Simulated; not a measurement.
Kinetic energies: the exact non-interacting value of the Kohn-Sham orbitals and orbital-free approximations, as 100 (|E| - |E exact|)/|E exact|, negative where the magnitude is too small. Species: Re2+ [Xe] 4f14 5d5; Am [Rn] 5f7 7s2; Og [Rn] 5f14 6d10 7s2 7p6. Calculated with a radial shooting solver on a logarithmic mesh with Libxc functionals: non-relativistic Kohn-Sham, LDA (Slater exchange, Perdew-Wang correlation), spin-polarised, spherical densities, point nucleus. Every spin shell is full or empty, so the densities are truly spherical. Functionals are evaluated on that one density, not self-consistently.

functional,Re2+,Am,Og
exact (hartree),15773.9,27682.5,46306.8
Thomas-Fermi,-4.75,-4.35,-4.08
TF + vW/5,+2.49,+2.32,+2.13
LC94,-0.02,+0.04,+0.03
APBEK,+0.01,+0.06,+0.03
revAPBEK,+0.15,+0.18,+0.15
Perdew 92,-0.72,-0.64,-0.62
Pearson,-0.89,-0.78,-0.74
LKT,+16.27,+14.92,+13.74
PG1,+12.68,+11.61,+10.67
Ernzerhof,-0.51,-0.45,-0.46

Timing: 3 timed runs behind this took 0.33 to 0.42 s of wall time each, on one thread (processor not recorded).
